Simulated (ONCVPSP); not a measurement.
Pseudopotential generation for Bi: ONCV, BLYP, scalar-relativistic.

```
Element                 : bismuth
Generator               : ONCVPSP 4.0.1
Type                    : optimised norm-conserving Vanderbilt (ONCV)
Functional              : BLYP
Relativity              : scalar-relativistic
Frozen core             : [Xe] 4f14 5d10
Valence charge          : 5
Reference configuration : 6s2 6p3
Partial waves           : 6s: rc 1.85 bohr, ncon 4, nbas 8, qcut 3.4 1/bohr, local; 6p: rc 1.85 bohr, ncon 3, nbas 6, qcut 3.7 1/bohr, 2 projectors, debl 2.4 Ha
Local potential         : the s channel
Core correction         : Teter function, fcfact 3.5, rcfact 1.2
```

All-electron outer shells of the reference configuration (BLYP, scalar-relativistic, ld1.x):

```tsv
shell	level (eV)	outermost node (bohr)	outermost maximum (bohr)
5p	-95.62	0.48	0.86
5d	-26.85	0.51	1.03
6s	-14.37	0.98	1.86
6p	-4.46	1.14	2.44
```

(1) Estimate the cutoffs (Ha) at which the residual kinetic energy of the hardest occupied pseudo-wave falls to 1 and 0.1 mHa per electron.

(2) Does the potential have ghost states?

(3) Which valence shell sets the plane-wave cutoff?

(4) Tests: 6s2 6p2; 6s2 6p1; 6s2 6p0; 6s1 6p3. Which has the largest error in its energy relative to the reference configuration, and how large is it?

Results:

(1) 11 Ha and 39 Ha. The cutoffs count occupied waves only; projector 2 of the p channel, the hardest unoccupied one, needs 49 Ha at the loose tolerance.

(2) Ghosts flagged at negative energy: p at -1157.3 eV; no localised positive-energy state flagged. A true bound ghost makes a file unfit for plane-wave use.

(3) 6s: 11 Ha for 1 mHa per electron, against 6 Ha for 6p.

(4) 6s2 6p0, with +60 meV (all-electron minus pseudo) on +46.46 eV.

Timing: the ONCVPSP run behind this took 2.7 s of wall time on one thread (processor not recorded).
